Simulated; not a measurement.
## Cost against result

The pair of Ag⁺ (SMILES [Ag+], atom 1) and CS2 (SMILES S=C=S, atoms 2–4), both closed shells, in one local arrangement (a lower one may exist), relaxed at PBE0-D4/def2-TZVP:

```
4
angstrom
Ag 0.2883 0.0747 -2.3406
S -1.1269 -0.2100 -0.3844
C -0.0495 -0.0160 0.7705
S 0.8880 0.1513 1.9545
```

Interaction energies are counterpoise-corrected; the time is that of the whole pair.

Computed with an electronic-structure code (basis: as named in each row); correlated methods freeze the cores. Filled d shells of the heavier atoms are correlated. Core potentials replace the inner electrons of the atoms past krypton. B3LYP uses VWN-RPA correlation. Extrapolation: Hartree–Fock as exp(−7.88 √X), correlation as X^−2.97.

Times are rough, for one single point on 4 threads of a shared host (Arm Neoverse V1).

The estimate by CCSD(T) at an estimated basis limit (MP2 extrapolated from triple and quadruple zeta, plus CCSD(T) − MP2 in triple zeta) is -1.369 eV.

```
   method        basis  time (s)  interaction energy (eV)  method less estimate
    SPW92     def2-SVP   under 1                   -1.998                -0.629
   PBE-D4     def2-SVP   under 1                   -1.553                -0.184
  PBE0-D4     def2-SVP   under 1                   -1.316                 0.053
  CCSD(T)     def2-SVP         1                   -0.979                 0.390
   PBE-D4  def2-TZVPPD         2                   -1.671                -0.302
revPBE-D4  def2-TZVPPD         2                   -1.534                -0.166
  BLYP-D4  def2-TZVPPD         2                   -1.647                -0.278
  PBE0-D4  def2-TZVPPD         2                   -1.443                -0.075
 HSE06-D4  def2-TZVPPD         2                   -1.443                -0.074
 B3LYP-D4  def2-TZVPPD         2                   -1.480                -0.111
r2SCAN-D4  def2-TZVPPD         4                   -1.590                -0.221
   B2PLYP  def2-TZVPPD         4                   -1.308                 0.061
  wB97M-V     def2-SVP         4                   -1.216                 0.153
   B97M-V  def2-TZVPPD         6                   -1.463                -0.094
  wB97X-V  def2-TZVPPD         6                   -1.304                 0.065
  wB97M-V  def2-TZVPPD         8                   -1.313                 0.056
      MP2  def2-QZVPPD         8                   -1.411                -0.043
  CCSD(T)  def2-TZVPPD        26                   -1.166                 0.203
```

The T1 diagnostic stays at or below 0.021.
